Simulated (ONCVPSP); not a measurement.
# La ONCV: all-electron and pseudo phase curves

ONCVPSP 4.0.1 input, shortened (lines: element, Z, core and valence counts, functional; n l f; lmax; l rc ep ncon nbas qcut; lloc lpopt rc5 dvloc0; l nproj debl; icmod fcfact rcfact), LDA (Perdew-Zunger), scalar-relativistic:

```
  La 57.00    9    4        3      upf
    1    0    2.00
    2    0    2.00
    2    1    6.00
    3    0    2.00
    3    1    6.00
    3    2   10.00
    4    0    2.00
    4    1    6.00
    4    2   10.00
    5    0    2.00
    5    1    6.00
    5    2    1.00
    6    0    2.00
    3
    0    2.35    0.00    4    7    6.60
    1    1.85    0.00    5    8    5.30
    2    3.35    0.00    4    8    4.50
    3    3.00    0.04    4    9    3.40
    4    5    1.60    3.00
    0    2    2.10
    1    1    1.10
    2    1    2.90
    3    1    3.70
    3    4.75    1.10
```

In the f channel the program set the typed energies aside and used -0.168 Ha.

The phase is arctan(r·R′/R) of the radial function R(r), unwrapped; energies in Ha, scanned from -3 to 5 Ha. A pole is an energy at which the radial function vanishes at the test radius. The pseudo phase is shifted by a multiple of π to meet the all-electron one at the reference energy, and phase errors are pseudo minus all-electron; the curves can meet again beyond the range given. Levels narrower than the energy grid can be missing from the lists of poles.

Question: For each channel, where are the poles, and over which energies does the pseudopotential scatter like the atom?

Answer:

```
channel  radius (bohr)  reference energy (Ha)  poles, all-electron     poles, pseudo  unbroken range about the reference energy with phases within 0.05 rad  phase error 1 Ha above the reference energy (rad)
      s           2.39                  -0.14          -1.15, 3.61       -1.15, 3.53                                                              below 4.5                                             -0.002
      p           1.88                  -0.83                 0.90              0.77                                                              below 1.6                                             -0.007
      d           3.40                  -0.12           0.14, 2.20  0.14, 2.02, 4.48                                                              below 0.7                                             -0.202
      f           3.05                  -0.17    -0.14, 1.56, 4.34       -0.14, 3.66                                                           -0.2 to -0.1                                             +1.310
```

Phases in the s channel:

| E (Ha) | all-electron | pseudo |
| --- | --- | --- |
| -2.98 | 1.284 | 1.284 |
| -2.76 | 1.252 | 1.252 |
| -2.54 | 1.206 | 1.206 |
| -2.32 | 1.132 | 1.132 |
| -2.10 | 0.986 | 0.986 |
| -1.88 | 0.578 | 0.578 |
| -1.66 | -0.640 | -0.640 |
| -1.44 | -1.319 | -1.319 |
| -1.22 | -1.531 | -1.531 |
| -1.00 | -1.637 | -1.637 |
| -0.78 | -1.711 | -1.711 |
| -0.56 | -1.776 | -1.776 |
| -0.34 | -1.845 | -1.845 |
| -0.12 | -1.928 | -1.928 |
| 0.10 | -2.046 | -2.046 |
| 0.32 | -2.236 | -2.236 |
| 0.54 | -2.584 | -2.584 |
| 0.76 | -3.178 | -3.180 |
| 0.98 | -3.773 | -3.775 |
| 1.20 | -4.119 | -4.120 |
| 1.42 | -4.305 | -4.307 |
| 1.64 | -4.416 | -4.417 |
| 1.86 | -4.489 | -4.490 |
| 2.08 | -4.541 | -4.543 |
| 2.30 | -4.580 | -4.582 |
| 2.52 | -4.611 | -4.614 |
| 2.74 | -4.637 | -4.640 |
| 2.96 | -4.659 | -4.662 |
| 3.18 | -4.679 | -4.683 |
| 3.40 | -4.697 | -4.702 |
| 3.62 | -4.713 | -4.720 |
| 3.84 | -4.730 | -4.739 |
| 4.06 | -4.746 | -4.760 |
| 4.28 | -4.762 | -4.785 |
| 4.50 | -4.780 | -4.824 |
| 4.72 | -4.799 | -4.933 |
| 4.94 | -4.821 | -7.621 |

Run time: the ONCVPSP run behind this took 2.6 s on one thread (processor not recorded).
